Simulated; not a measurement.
Reactions of C₈H₁₀ (`Cc1ccc(C)cc1`).

Program: an electronic-structure code. Geometries: PBE0-D4/def2-TZVP. ΔE: electronic, gas phase. CCSD(T)/CBS is the MP2 limit (def2-TZVPP, def2-QZVPP) plus CCSD(T) − MP2 in def2-TZVPP, frozen cores. This one scheme is used for every species, atoms too. For atomizations the MP2-based limit and the directly extrapolated one differ by several kJ/mol either way, and by 10 to 25 for some Ge, Se and Sn compounds, so smaller differences from it don't rank the levels. DFT in def2-TZVPP. No spin–orbit coupling; open shells (•) take unrestricted orbitals. Spin–orbit coupling would lower the free atoms: a little for C. For Se outer-core shells are correlated without core-valence functions, so the limit isn't a true one: a few kJ/mol of doubt a bond, and 10 to 20 or more in all where bonds break to atoms. Scalar relativity is left out up to krypton. Each species was taken in one conformer, which may not be the lowest.

| reaction | B2PLYP (kJ/mol) | CCSD/CBS(def2) (kJ/mol) | HF/CBS(def2) (kJ/mol) | CCSD(T)/CBS(def2) (kJ/mol) |
| --- | --- | --- | --- | --- |
| `Cc1ccc(C)cc1` + `N=C=[Se]` → `CN=C=[Se]` + toluene | 16 | 15 | -5 | 21 |
| `Cc1ccc(C)cc1` + NH₃ → `Cc1ccc(N)cc1` + CH₄ | 4 | 12 | 7 | 12 |
| `Cc1ccc(C)cc1` + dimethylamine → `Cc1ccc(N(C)C)cc1` + CH₄ | -3 | 3 | 19 | -2 |
| `Cc1ccc(C)cc1` → `Cc1cccc(C)c1` | 0 | -1 | -1 | -1 |
| `Cc1ccc(C)cc1` + `O[SiH](O)O` → `CO[SiH](O)O` + toluene | 61 | 64 | 48 | 66 |
| `Cc1ccc(C)cc1` → 8 C• + 10 H• | 8151 | 8052 | 6176 | 8186 |
| `Cc1ccc(C)cc1` + `BC(O)[SiH3]` → `BC([SiH3])OC` + toluene | 48 | 52 | 46 | 51 |
| `Cc1ccc(C)cc1` → `[CH2]` (triplet) + toluene | 434 | 432 | 292 | 444 |
| `Cc1ccc(C)cc1` + `CCC(C)CC` → `CCCC(C)CC` + toluene | 6 | 4 | 1 | 5 |
| `Cc1ccc(C)cc1` + H₂O → `Cc1ccc(O)cc1` + CH₄ | 16 | 28 | 16 | 28 |

Largest T1 diagnostic: 0.016, for `N=C=[Se]`.

Wall-clock times of runs on species here (3 to 23 atoms): PBE0-D4/def2-TZVPP single point (19 runs), 0.2 to 10 s each on 2 to 4 threads, plus one NVIDIA H100 GPU for 8 of the runs; PBE0-D4/def2-TZVP vibrational analysis (12 runs), 0.8 s to 3.9 min each on 2 to 4 threads, plus one NVIDIA H100 GPU for 2 of the runs. They ran on various AMD EPYC and Arm Neoverse processors (where recorded). Some hosts and some GPUs were shared, and the program was a development build.
